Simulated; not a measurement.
A structure relaxed at PBE0-D4/def2-SVP, charge 0, singlet:

```csv
atom,x (Å),y (Å),z (Å)
In1,-0.7212,1.1438,-0.3721
H2,-2.3901,0.8156,-0.5532
H3,0.2756,2.5230,-0.5441
N4,0.3400,-0.5135,0.1901
C5,0.9486,-1.5014,0.4910
O6,1.5471,-2.4675,0.7883
```

Give its formula, name or SMILES and point group.

InH2(NCO) (CH₂InNO). Point group C2v (tolerance 0.1 Å).

Summarise the bond lengths by kind (pairs closer than 1.2 times the sum of covalent radii, bridged metal pairs left out).

1 × C–N 1.20 Å; 1 × In–N 2.05 Å; 1 × C–O 1.17 Å; 2 × H–In 1.71 Å.

In the def2 sets In takes a core potential; there is no spin–orbit coupling.

Timing: the PBE0-D4/def2-SVP relaxation behind this (6 atoms in its input) took 5.5 s on 4 threads of Arm Neoverse V1. The host was shared, and the program was a development build.
